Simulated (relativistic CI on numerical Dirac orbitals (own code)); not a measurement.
Computed by Dirac-Coulomb-Breit CI, orbitals from a KLI potential per configuration, model QED (radiative potential, 1s self-energy scaled to tabulated hydrogen-like ionisation energies), unscaled Slater integrals (own radial code, finite nucleus).

CI space (outside the closed core [Kr] 4d10): 4f¹⁴5s²5p⁴, 4f¹⁴5s5p⁵, 4f¹⁴5s²5p³5d, 4f¹⁴5p⁶, 4f¹⁴5s5p⁴5d, 4f¹⁴5s²5p³5f, 4f¹³5s²5p⁵, 4f¹⁴5s5p⁴5f, 4f¹⁴5s²5p³5g, 4f¹⁴5p⁵5d, 4f¹⁴5s²5p³6s, 4f¹⁴5s5p³5d², 4f¹⁴5s5p⁴5g, 4f¹⁴5s²5p²5d5f, 4f¹⁴5s²5p³6p, 4f¹³5s²5p⁴5d, 4f¹⁴5p⁵6s, 4f¹⁴5s5p⁴6s, 4f¹⁴5s²5p³6d, 4f¹⁴5s5p³5d6s, 4f¹⁴5s²5p²5f6s, 4f¹⁴5s²5p²5d², 4f¹⁴5s²5p5d³, 4f¹⁴5s5p²5d³, 4f¹⁴5s²5p5d²5f, 4f¹⁴5s5p²5d²5f, 4f¹⁴5p⁴5d², 4f¹⁴5p³5d³, 4f¹⁴5p³5d²5f, 4f¹³5p⁵5d², 4f¹⁴5s²5p²5d6s, 4f¹⁴5s²5p5d²6s, 4f¹⁴5s5p²5d²6s, 4f¹⁴5s²5p5d5f6s, 4f¹⁴5s5p²5d5f6s, 4f¹⁴5p⁵5f, 4f¹³5p⁶5f, 4f¹⁴5s²5p²6s², 4f¹⁴5s²5p5d6s², 4f¹⁴5s5p²5d6s², 4f¹⁴5s²5p5f6s², 4f¹⁴5s5p²5f6s². Double excitations out of closed p, d and f shells are left out; levels of such configurations are missing from the list, as are those of other unlisted configurations, and high levels can miss mixing partners. These lack a partner that the ground configuration has and come out too high: 4f¹³5s²5p⁴5d, 4f¹⁴5s²5p³5g, 4f¹⁴5s5p⁴5g, 4f¹⁴5s²5p³6p, 4f¹⁴5s²5p³6d.

At this charge energies of transitions that change n are usually good to better than 1 %, and those within a shell (Δn = 0) to a few per cent.

Outline of the computed level scheme of Pa XXVI. Lowest level of each configuration: 4f¹⁴5s²5p⁴ ³P2 at 0.000 eV; 4f¹⁴5s²5p³5d ³D°2 at 98.101 eV; 4f¹⁴5s5p⁵ ³P°2 at 128.184 eV; 4f¹⁴5s²5p²5d² ³F2 at 198.990 eV.

Some strong electric-dipole decays among the lowest 45 levels: 4f¹⁴5s²5p³5d ³P°2 → 4f¹⁴5s²5p⁴ ³P2 (1.3e+12 s⁻¹); 4f¹⁴5s²5p³5d ³D°1 → 4f¹⁴5s²5p⁴ ¹S0 (1.3e+12 s⁻¹); 4f¹⁴5s²5p³5d ³D°3 → 4f¹⁴5s²5p⁴ ³P2 (1.3e+12 s⁻¹); 4f¹⁴5s²5p³5d ³P°1 → 4f¹⁴5s²5p⁴ ³P2 (8.2e+11 s⁻¹); 4f¹⁴5s5p⁵ ³P°1 → 4f¹⁴5s²5p⁴ ¹D2 (8.1e+11 s⁻¹); 4f¹⁴5s²5p³5d ³D°1 → 4f¹⁴5s²5p⁴ ³P2 (6.4e+11 s⁻¹); 4f¹⁴5s²5p³5d ¹F°3 → 4f¹⁴5s²5p⁴ ¹D2 (5.3e+11 s⁻¹); 4f¹⁴5s²5p³5d ¹D°2 → 4f¹⁴5s²5p⁴ ³P1 (5.1e+11 s⁻¹).

LS names give the leading component of a level, which can be under half, so a name can repeat, a term be missing and a line seem to break the LS rules.

Timing: the run behind this needed 11 s (wall time) on one thread of Intel Xeon 6975P-C (Granite Rapids). The host was shared with other jobs.
